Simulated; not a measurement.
The numbers below are computed, except where a source is named.
Ionisation ladder of einsteinium, from Es66+ to Es87+. Each ion is in the ground configuration listed by NIST, and IE = E(next ion) - E(this ion). Level of theory: scalar-relativistic Kohn-Sham, PBEsol, spin-polarised, spherical densities, finite nucleus; open shells are filled with parallel spins first (spin-orbit coupling, left out, can overturn this in heavy ions); Fermi nuclear charge, rms radius 5.85 fm (estimated from 0.836 A^(1/3) + 0.57 fm) (a radial shooting solver on a logarithmic mesh with Libxc functionals).

species,configuration,"IE, Delta-SCF (eV)",-e(HOMO) (eV),HOMO,"IE, NIST (eV)",kind,error (eV)
Es66+,[Ar] 3d10 4s2 4p3,4840.9,4803.2,4p up,4700,theory,+140.9
Es67+,[Ar] 3d10 4s2 4p2,4923.2,4885.9,4p up,5260,theory,-336.8
Es68+,[Ar] 3d10 4s2 4p1,5004.2,4967.7,4p up,5350,theory,-345.8
Es69+,[Ar] 3d10 4s2,5623.7,5585.6,4s,5600,theory,+23.7
Es70+,[Ar] 3d10 4s1,5718.5,5680.1,4s up,5690,theory,+28.5
Es71+,[Ar] 3d10,9074.0,8987.7,3d,8960,theory,+114.0
Es72+,[Ar] 3d9,9260.2,9173.4,3d down,9140,theory,+120.2
Es73+,[Ar] 3d8,9447.2,9360.0,3d down,9330,theory,+117.2
Es74+,[Ar] 3d7,9634.8,9547.4,3d down,9530,theory,+104.8
Es75+,[Ar] 3d6,9822.8,9735.2,3d down,9720,theory,+102.8
Es76+,[Ar] 3d5,10064.7,9974.1,3d up,9910,theory,+154.7
Es77+,[Ar] 3d4,10259.1,10168.0,3d up,10400,theory,-140.9
Es78+,[Ar] 3d3,10454.3,10362.8,3d up,10590,theory,-135.7
Es79+,[Ar] 3d2,10650.1,10558.3,3d up,10810,theory,-159.9
Es80+,[Ar] 3d1,10846.1,10754.3,3d up,11010,theory,-163.9
Es81+,[Ar],11954.1,11876.1,3p,11570,theory,+384.1
Es82+,[Ne] 3s2 3p5,12128.3,12050.7,3p down,11740,theory,+388.3
Es83+,[Ne] 3s2 3p4,12299.1,12223.2,3p down,11930,theory,+369.1
Es84+,[Ne] 3s2 3p3,12524.3,12443.4,3p up,12110,theory,+414.3
Es85+,[Ne] 3s2 3p2,12701.5,12621.0,3p up,13810,theory,-1108.5
Es86+,[Ne] 3s2 3p1,12875.3,12796.4,3p up,14030,theory,-1154.7
Es87+,[Ne] 3s2,14512.4,14436.6,3s,14460,theory,+52.4

Reference values: NIST Atomic Spectra Database (exp. = measured, semi-emp. = semi-empirical, theory = theoretical value adopted there). The ionisation energy per charge of the ion left behind rises most, in proportion, at Es71+ ([Ar] 3d10), from 80.542 to 126.03 eV. Open shells are spherical and high-spin; term and fine-structure splittings are not resolved. Spin-orbit splitting is averaged out at the scalar-relativistic level.

Cost: 23 timed runs behind this took 0.09 to 0.16 s of wall time each (median 0.13 s), on one thread (processor not recorded).
